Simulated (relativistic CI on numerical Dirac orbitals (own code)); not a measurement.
## Inner-shell lines of Pa⁵⁹⁺

Computed by Dirac-Coulomb-Breit CI, orbitals from a KLI potential per configuration, model QED, valence Slater integrals scaled by 0.9 (own radial code, finite nucleus).

Configurations in the expansion (outside the closed core 1s2 2s2 3s2 3p6 3d10): 2p6 4s2 4p2, 2p5 4s2 4p2 4d, 2p5 4s2 4p2 5s, 2p5 4s2 4p2 5d, 2p5 4s 4p3 5s, 2p6 4s 4p3. Levels of other configurations are missing.

The table holds the strongest lines. The upper levels have an inner-shell vacancy. Auger decay, open to those above the ionisation limit, is not computed, and radiative decays to configurations outside the model are missing too. Absolute energies can be off by a few tenths of a per cent, and at this charge the scaling can make term splittings too narrow, so close lines can change order. LS names give the leading component, which can be well under half, for lower levels too. Brackets number the levels in order of energy.

| λ (Å) | Upper | Lower | A (s⁻¹) | gA (s⁻¹) |
| --- | --- | --- | --- | --- |
| 0.742194 | 2p5 4s2 4p2 4d 3D°_2 [61] | 2p6 4s2 4p2 3P_1 [2] | 1.07e+15 | 5.37e+15 |
| 0.742191 | 2p5 4s2 4p2 4d 3D°_3 [104] | 2p6 4s2 4p2 3P_2 [6] | 1.31e+15 | 9.18e+15 |
| 0.74218 | 2p5 4s2 4p2 4d 3D°_3 [66] | 2p6 4s2 4p2 1D_2 [3] | 9.03e+14 | 6.32e+15 |
| 0.742156 | 2p5 4s2 4p2 4d 3D°_1 [23] | 2p6 4s2 4p2 3P_0 [1] | 1.51e+15 | 4.54e+15 |
| 0.74187 | 2p5 4s2 4p2 4d 3P°_2 [108] | 2p6 4s2 4p2 3P_2 [6] | 6.40e+14 | 3.20e+15 |
| 0.741827 | 2p5 4s2 4p2 4d 1F°_3 [71] | 2p6 4s2 4p2 1D_2 [3] | 4.03e+14 | 2.82e+15 |
| 0.741749 | 2p5 4s2 4p2 4d 1D°_2 [74] | 2p6 4s2 4p2 1D_2 [3] | 1.16e+15 | 5.78e+15 |
| 0.741692 | 2p5 4s2 4p2 4d 3P°_1 [75] | 2p6 4s2 4p2 1D_2 [3] | 1.14e+15 | 3.41e+15 |
| 0.741207 | 2p5 4s2 4p2 4d 3P°_2 [115] | 2p6 4s2 4p2 3P_2 [6] | 5.54e+14 | 2.77e+15 |
| 0.6866 | 2p5 4s2 4p2 5d 3D°_2 [202] | 2p6 4s2 4p2 3P_1 [2] | 5.67e+14 | 2.84e+15 |
| 0.686374 | 2p5 4s2 4p2 5d 3P°_2 [288] | 2p6 4s2 4p2 3P_2 [6] | 5.61e+14 | 2.81e+15 |
| 0.612841 | 2p5 4s2 4p2 4d 3D°_1 [313] | 2p6 4s2 4p2 3P_0 [1] | 1.07e+15 | 3.22e+15 |
| 0.612785 | 2p5 4s2 4p2 4d 3D°_1 [320] | 2p6 4s2 4p2 3P_1 [2] | 9.85e+14 | 2.95e+15 |
| 0.61274 | 2p5 4s2 4p2 4d 1F°_3 [323] | 2p6 4s2 4p2 1D_2 [3] | 1.00e+15 | 7.03e+15 |
| 0.612718 | 2p5 4s2 4p2 4d 3D°_2 [321] | 2p6 4s2 4p2 3P_1 [2] | 6.17e+14 | 3.08e+15 |
| 0.612411 | 2p5 4s2 4p2 4d 3D°_1 [351] | 2p6 4s2 4p2 3P_2 [6] | 9.22e+14 | 2.77e+15 |
| 0.612402 | 2p5 4s2 4p2 4d 3P°_2 [352] | 2p6 4s2 4p2 3P_2 [6] | 9.27e+14 | 4.64e+15 |
| 0.612357 | 2p5 4s2 4p2 4d 3P°_1 [325] | 2p6 4s2 4p2 1D_2 [3] | 1.02e+15 | 3.06e+15 |
| 0.61229 | 2p5 4s2 4p2 4d 3D°_3 [353] | 2p6 4s2 4p2 3P_2 [6] | 1.04e+15 | 7.30e+15 |
| 0.573128 | 2p5 4s2 4p2 5d 3D°_3 [455] | 2p6 4s2 4p2 3P_2 [6] | 4.97e+14 | 3.48e+15 |

Cost: the calculation behind this took 1.7 s on one thread (processor not recorded).
